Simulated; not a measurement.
# Reading a saddle point

A first-order saddle point of CH₅GaS, closed shell, PBE0-D4/def2-TZVP, with one imaginary mode of 1400i cm⁻¹:

Ga1  (0.314, -0.518, 0.182)
H2  (-0.113, -1.334, -1.406)
S3  (1.323, -2.308, 0.653)
H4  (0.451, -1.997, -0.845)
C5  (-0.392, 1.284, 0.336)
H6  (-0.109, 1.714, 1.297)
H7  (-1.480, 1.258, 0.255)
H8  (0.006, 1.901, -0.471)
(Å)

Program: an electronic-structure code. Basis: def2-TZVPP and def2-QZVPP. Cores are frozen in the correlated methods. Filled d shells of the heavier atoms are correlated. The def2 sets are not built for correlating such inner shells, so the correlated values are less sure here. Extrapolation: Hartree–Fock as exp(−7.88 √X), correlation as X^−2.97.

(1) Which contacts change along the imaginary mode, and what lies on either side? (Judge from chemistry; the calculation decides.)

(2) Which side is lower, and how far does the saddle lie above each? (Judge from chemistry; the value comes from the calculation.)

No T1 diagnostic of these runs exceeds 0.016.

Answers

(1) By the calculation: The step is CH₅GaS ([CH3][GaH][SH]) → CH₃GaS ([CH3][Ga][S]) + H₂, with the molecules in contact on both sides. Shortening one way: H2–H4; lengthening the same way: Ga1–H2, S3–H4.
```
  pair  one side (Å)  saddle (Å)  other side (Å)
 H2–H4          3.03        1.04            0.75
Ga1–H2          1.57        1.84            3.35
 S3–H4          1.34        1.76            3.62
```

(2) Computed: The side with Ga1–H2, S3–H4 short is lower by 73.8 kJ/mol; the saddle lies 200.2 kJ/mol above it and 126.4 kJ/mol above the other (CCSD(T) at an estimated basis limit (MP2 extrapolated from triple and quadruple zeta, plus CCSD(T) − MP2 in triple zeta); electronic energies).

Labels in which every atom is bracketed show which atoms are joined, not bond orders.

For scale, one of the runs: CCSD(T)/def2-TZVPP, 191 basis functions (an equivalent command: `dft run in.yaml --threads 4`). Time: 40 s of wall clock on 4 CPU threads; the host was shared. Peak host memory: 2 GiB.
